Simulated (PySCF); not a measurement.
**Deuteron quadrupole couplings in `C#CCc1ccc(Cl)cc1`**

C9H7Cl.
Geometry (GFN2-xTB, Å), atoms numbered from 1 in this order:
```xyz
17
C9H7Cl angstrom
C     -2.8449    1.8429    0.6191
C     -2.4069    0.7975    0.2369
C     -1.8400   -0.4593   -0.2201
C     -0.3357   -0.3888   -0.1557
C      0.3952    0.0839   -1.2377
C      1.7737    0.1780   -1.1756
C      2.4272   -0.2041   -0.0157
Cl     4.1524   -0.0958    0.0693
C      1.7163   -0.6719    1.0770
C      0.3382   -0.7580    1.0009
H     -3.2441    2.7539    0.9515
H     -2.2107   -1.2663    0.4175
H     -2.1688   -0.6432   -1.2464
H     -0.1155    0.3827   -2.1416
H      2.3382    0.5440   -2.0189
H      2.2362   -0.9652    1.9755
H     -0.2179   -1.1181    1.8541
```

Level: PBE0/pcSseg-1 (PySCF, non-relativistic); Q(2H) = 0.00286 b; rigid geometry, the same for H and D, with no vibrational averaging.

Task: Rank these positions by the coupling χzz of a deuteron there, largest first.
A. H17 (aromatic hydrogen)
B. H13 (methylene hydrogen)
C. H11 (alkyne hydrogen)

Result: C (267 kHz), A (218 kHz), B (201 kHz).

Task: Give the electric field gradient Vzz (the principal value of largest size), its asymmetry and the 2H coupling at each hydrogen.

Result: 
```
atom  bonded to  bond length (Å)  Vzz (au)     η  χzz (kHz)
 H11         C1            1.049    0.3979  0.00        267
 H12         C3            1.093    0.2984  0.02        201
 H13         C3            1.093    0.2984  0.02        201
 H14         C5            1.080    0.3246  0.07        218
 H15         C6            1.079    0.3263  0.07        219
 H16         C9            1.079    0.3266  0.07        219
 H17        C10            1.080    0.3249  0.07        218
```

Isolated species at its GFN2-xTB geometry (one conformer only). GFN2-xTB bond lengths can be off by several hundredths of an ångström, more for odd bonds, and the gradients follow them. These gradients aren't converged with respect to the basis.

Run time: the PBE0/pcSseg-1 NMR shielding run behind this (17 atoms in its input) took 42 s on one thread (processor not recorded).
